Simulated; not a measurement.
Species: neutral radium. Configuration: [Rn] 7s2.

Method: scalar-relativistic Kohn-Sham, PBE, spin-polarised, spherical densities, finite nucleus; Fermi nuclear charge, rms radius 5.7211 fm; computed with a radial shooting solver on a logarithmic mesh with Libxc functionals.

Energy parts (hartree):
| part | energy |
|---|---|
| total | -24962.9489 |
| kinetic | 28827.7607 |
| electron-nucleus | -62756.0327 |
| Hartree | 9401.4396 |
| exchange-correlation | -436.1165 |

Orbitals (lengths in bohr, moments of r in powers of bohr):
| orbital | occ. | eigenvalue (hartree) | <r> | <r^2> |
|---|---|---|---|---|
| 1s | 2 | -3826.344 | 0.01457 | 0.0002963 |
| 2s | 2 | -703.2831 | 0.06121 | 0.004453 |
| 2p | 6 | -592.9109 | 0.05640 | 0.003896 |
| 3s | 2 | -174.4632 | 0.1579 | 0.02853 |
| 3p | 6 | -143.4375 | 0.1611 | 0.03012 |
| 3d | 10 | -114.5808 | 0.1463 | 0.02502 |
| 4s | 2 | -42.80087 | 0.3439 | 0.1334 |
| 4p | 6 | -32.64369 | 0.3687 | 0.1543 |
| 4d | 10 | -21.76910 | 0.3842 | 0.1700 |
| 4f | 14 | -10.01603 | 0.3877 | 0.1772 |
| 5s | 2 | -8.89960 | 0.7319 | 0.5987 |
| 5p | 6 | -5.86694 | 0.8255 | 0.7652 |
| 5d | 10 | -2.54392 | 0.9957 | 1.129 |
| 6s | 2 | -1.28333 | 1.675 | 3.138 |
| 6p | 6 | -0.60966 | 2.095 | 4.960 |
| 7s | 2 | -0.12052 | 4.741 | 25.40 |
| 6d | 0 | -0.04837 | 4.299 | 22.51 |
| 7p | 0 | -0.03716 | 6.916 | 54.62 |

The highest occupied level is 7s at -3.280 eV. Summed over all electrons, <r^2> = 109.8 bohr^2, which gives a Langevin (diamagnetic) susceptibility term of -87 x 10^-6 cm^3/mol. The electron density at the nucleus is 4.848e+06 e/bohr^3 (large components only).

Cost: the calculation behind this needed 0.33 s of wall time on one thread (processor not recorded).
